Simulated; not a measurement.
Results of a calculation; reference values are marked as such.
How relativity changes the ionisation of the radium ion Ra2+ ([Rn]) to Ra3+ ([Hg] 6p5). Spin-unpolarised spherical Kohn-Sham, BLYP, point nucleus unless stated (finite: rms radius 5.7211 fm), a radial shooting solver on a logarithmic mesh with Libxc functionals. A level marked "c x" has the speed of light scaled by that factor and shares open shells by 2j + 1; other Dirac levels either fill j = l - 1/2 first or share by 2j + 1.

level                               E(Ra2+) (hartree)  E(Ra3+) (hartree)  IE (eV)   HOMO  <r> HOMO (bohr)
non-rel.                                  -23098.5835        -23097.3679   33.078     6p            2.121
scalar-rel.                               -24974.9258        -24973.6917   33.583     6p            2.066
scalar-rel., finite nucleus               -24963.5553        -24962.3209   33.587     6p            2.066
Dirac, 2j+1 shares                        -25050.9203        -25049.6717   33.977  6p3/2            2.140
Dirac, low j first                        -25050.9203        -25049.7481   31.898  6p3/2            2.140
Dirac, 2j+1 shares, finite nucleus        -25039.3600        -25038.1113   33.981  6p3/2            2.140
Dirac, c x 1.25                           -24236.8288        -24235.5954   33.561  6p3/2            2.130
Dirac, c x 3                              -23274.8884        -23273.6703   33.146  6p3/2            2.122

NIST Atomic Spectra Database: 31 eV (theoretical). The relativistic part of the total energy of Ra2+ is -1941 hartree (Dirac, 2j+1 shares, finite nucleus), 8.4 % of the non-relativistic value. Spin polarisation and multiplet splitting of open shells are left out at every level.

Beside tabulated values, note that relativity, absent from the non-relativistic runs, is large for the heavy elements, and spin-unpolarised runs miss the spin-polarisation part of the exchange energy of open shells, and scalar-relativistic runs lack spin-orbit coupling.

Time and hardware: 16 timed runs behind this needed 0.09 to 0.16 s of wall time each (median 0.14 s), on one thread (processor not recorded).
